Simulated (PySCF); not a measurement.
## Two probes of the same atoms: core binding energy and nuclear shielding

C4H10BNO.
Bonds: C1–C2 (double), C2–C3, C2–C4, C4–O5, O5–B6, B6–N7. Hydrogens: H8, H9 on C1; H10, H11, H12 on C3; H13, H14 on C4; H15 on B6; H16, H17 on N7.

Binding energies: delta-SCF UKS SCAN, pcX-2 on the ionised atom, pcseg-1 elsewhere, spin-free X2C in PySCF. Shieldings: GIAO HF/pcSseg-1, non-relativistic, same geometry.

```
atom  C 1s (eV)
  C1     289.90
  C2     290.57
  C3     290.58
  C4     292.19
```

Task: What are the absolute isotropic shieldings of these atoms?

Result: 
```csv
atom,environment,C 1s (eV),isotropic shielding (ppm)
C1,terminal =CH2 carbon,289.90,73.8
C2,fully substituted alkene carbon,290.57,36.7
C3,allylic carbon,290.58,171.1
C4,sp3 carbon bound to oxygen,292.19,129.1
```

Task: Among the listed atoms, is the one with the highest binding energy also the least shielded?

Result: No. The highest binding energy is at C4 (292.19 eV, shielding 129.1 ppm), the lowest shielding at C2 (36.7 ppm, 290.57 eV).

By binding energy: C1 < C2 ≈ C3 < C4. By shielding: C2 < C1 < C4 < C3.

The unrestricted hole states depart most from a pure doublet (⟨S²⟩ = 0.75; over 0.85 named) for C 1s of C2 (0.85), which makes this value less certain. Isolated species at its PBE0-D3(BJ)/def2-SVP geometry (one conformer only).

Conformer computed: `[CH2:1]=[C:2]([CH3:3])[CH2:4][O:5][BH:6][NH2:7]`: C1–C2–C4–O5 -131°, C2–C4–O5–B6 179°, C4–O5–B6–N7 0°, H–N7–B6–O5 180°, H–N7–B6–O5 -1°.

Run times: of two timed runs behind this (inputs of 17 atoms), the shorter needed 11 s of wall time and the longer 1.9 min, on one thread of Intel Xeon Platinum 8259CL. Among them: HF/pcSseg-1 NMR shielding, 11 s. The hosts were shared with other jobs, which can slow a run.
